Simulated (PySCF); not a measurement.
C8H8SSn, SMILES `C1=[CH][SnH2][C](c2cccs2)=C1` (Sn–C–C–S torsion 0°), neutral singlet in the gas phase. 

Cartesian coordinates (Å):
```xyz
18

C      2.6786    -1.0487     0.0523
C      3.3183     0.1342     0.1657
Sn     1.8236     1.6540     0.2330
C      0.4467    -0.0066     0.0579
C     -0.9956     0.0288     0.0115
C     -1.9200    -0.9960    -0.1024
C     -3.2615    -0.5432    -0.1117
C     -3.3633     0.8229    -0.0053
S     -1.8195     1.5543     0.1060
C      1.2119    -1.1271    -0.0032
H      3.2332    -1.9939    -0.0023
H      4.4067     0.2041     0.2079
H      1.7066     2.5191     1.7038
H      1.8012     2.7353    -1.0921
H     -1.6329    -2.0454    -0.1772
H     -4.1277    -1.2013    -0.1943
H     -4.2661     1.4314     0.0131
H      0.7600    -2.1219    -0.0955
```
Charge 0, multiplicity 1.

All levels are single points at this geometry (PBE0-D3(BJ)/def2-SVP); Pople sets use spherical d functions. Orbital energies aren't observables, and empty levels follow the basis.

| level | HOMO (eV) | LUMO (eV) | gap (eV) | dipole (D) | vertical IE, Delta-SCF (eV) |
|---|---|---|---|---|---|
| PBE-D3(BJ)/def2-TZVP in PySCF | -5.02 | -2.63 | 2.39 | 0.79 | 7.26 |
| ωB97X-D3(BJ)/def2-TZVP in PySCF | -7.91 | 0.05 | 7.96 | 0.66 | 7.49 |
| B3LYP/6-311+G** (LANL2DZ on Sn) in PySCF | -5.66 | -2.06 | 3.60 | 0.50 | – |
| B3LYP/6-31G* (LANL2DZ on Sn) in PySCF | -5.35 | -1.68 | 3.67 | 0.75 | 7.06 |
| B3LYP/LANL2DZ in PySCF | -5.60 | -1.89 | 3.71 | 0.75 | – |
| HF/6-31G* (LANL2DZ on Sn) in PySCF | -7.35 | 1.77 | 9.13 | 0.85 | – |
